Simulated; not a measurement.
Reaction (redistribution): `CB(O)Br` + `O[CH2][Zn][F]` → `CB(O)CO` + `[F][Zn][Br]`

Program: an electronic-structure code. Geometries: PBE0-D4/def2-TZVP. ΔE: electronic, gas phase. CCSD(T)/CBS is the MP2 limit (def2-TZVPP, def2-QZVPP) plus CCSD(T) − MP2 in def2-TZVPP, frozen cores. DFT in def2-TZVPP. B3LYP here is the variant with VWN-RPA as its local correlation; programs differ in this. For Br outer-core shells are correlated without core-valence functions, which leaves a few kJ/mol of doubt a bond. Scalar relativity is left out up to krypton. Each species was taken in one conformer, which may not be the lowest.

(1) Is it downhill or uphill in electronic energy at CCSD(T)/CBS, and by how much? (Estimate.)

(2) What do these levels give: r2SCAN-D4, B3LYP-D4, PBE0, B3LYP, MP2/def2-TZVPP, MP2/def2-QZVPP? (Best estimate.)

Largest T1 diagnostic among the species: 0.016.

Results:

(1) The program gave: Downhill: ΔE = -18.6 kcal/mol.

(2) The program gave: r2SCAN-D4 -14.9, B3LYP-D4 -15.6, PBE0 -16.3, B3LYP -15.6, MP2/def2-TZVPP -14.9, MP2/def2-QZVPP -16.2 kcal/mol.

From PBE to PBE0 (25 % exact exchange), in def2-TZVPP and without D4, ΔE moves by −4.3 kcal/mol. In def2-TZVPP, CCSD(T) changes the Hartree–Fock value by +10.2 kcal/mol (the triples alone add +1.6 kcal/mol) and MP2 by +12.1 kcal/mol.

Wall times of runs on species here (3 to 12 atoms): PBE0-D4/def2-TZVPP single point (4 runs), 1.3 to 2.4 s each; CCSD(T)/def2-TZVPP single point (2 runs), 67 s to 2.5 min each. They ran on 2 to 4 threads of Arm Neoverse V1 or Arm Neoverse V2 (where recorded). Some hosts were shared, so the times are rough. The program was a development build.
